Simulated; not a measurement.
Ligand exchange: NaCl + C2H6OSn → NaOH + C2H5ClSn

Species: NaCl, singlet; C2H6OSn `C[CH2][Sn][OH]`, singlet; NaOH `[OH][Na]`, singlet; C2H5ClSn `C[CH2][Sn][Cl]`, singlet. The partners trade Cl for OH: Na–Cl and Sn–OH bonds give way to Na–OH and Sn–Cl.

Shapes, held fixed at every level: PBE0-D4/def2-TZVP. Flexible molecules stand in one conformer, not always the lowest. Programs: an electronic-structure code. The zero-point and thermal change to 298 K, harmonic and unscaled (PBE0-D4/def2-TZVP), is -1.8 kJ/mol.

```json
{"level": "SPW92/def2-TZVPP", "kind": "LDA", "ΔH(298 K) (kJ/mol)": "+79.6", "less CCSD(T)/def2-TZVPP": "-1.6"}
{"level": "wB97X-V/def2-TZVPP", "kind": "range-separated hybrid", "ΔH(298 K) (kJ/mol)": "+82.0", "less CCSD(T)/def2-TZVPP": "+0.8"}
{"level": "B2PLYP/def2-TZVPP", "kind": "double hybrid", "ΔH(298 K) (kJ/mol)": "+78.9", "less CCSD(T)/def2-TZVPP": "-2.3"}
{"level": "MP2/def2-SVP", "kind": "perturbation theory", "ΔH(298 K) (kJ/mol)": "+82.6", "less CCSD(T)/def2-TZVPP": "+1.4"}
{"level": "MP2/def2-TZVPP", "kind": "perturbation theory", "ΔH(298 K) (kJ/mol)": "+75.6", "less CCSD(T)/def2-TZVPP": "-5.6"}
{"level": "CCSD/def2-SVP", "kind": "coupled cluster or CI", "ΔH(298 K) (kJ/mol)": "+80.9", "less CCSD(T)/def2-TZVPP": "-0.3"}
{"level": "CCSD/def2-TZVPP", "kind": "coupled cluster or CI", "ΔH(298 K) (kJ/mol)": "+80.8", "less CCSD(T)/def2-TZVPP": "-0.4"}
{"level": "CCSD(T)/def2-TZVPP", "kind": "coupled cluster or CI", "ΔH(298 K) (kJ/mol)": "+81.2", "less CCSD(T)/def2-TZVPP": "0.0"}
```

The highest level, CCSD(T)/def2-TZVPP, gives ΔH(298 K) = +81.2 kJ/mol; the levels span +75.6 to +82.6. The column of differences is taken from that level and isn't an error. No measured value is set beside it here. For atoms past krypton def2 sets carry core potentials with scalar relativity. Correlated rows may include outer-core shells of Na, Sn, which these sets cover unevenly.

Timing: 24 timed runs behind this (inputs of 2 to 10 atoms) took 0.15 s to 2.1 min of wall time each (median 3.8 s), on 2 to 4 threads of AMD EPYC 7R13 or Arm Neoverse V1 (where recorded), plus one NVIDIA H100 GPU for 2 of the runs. Among them: CCSD(T)/def2-SVP single point (4 runs), 0.15 to 21 s each on 2 to 4 threads; PBE0-D4/def2-TZVP vibrational analysis (4 runs), 4.3 s to 1.9 min each on 2 to 4 threads, plus one NVIDIA H100 GPU for one of the runs. This isn't a like-for-like benchmark. Some hosts and some GPUs were shared, so the times are rough. The program was a development build.
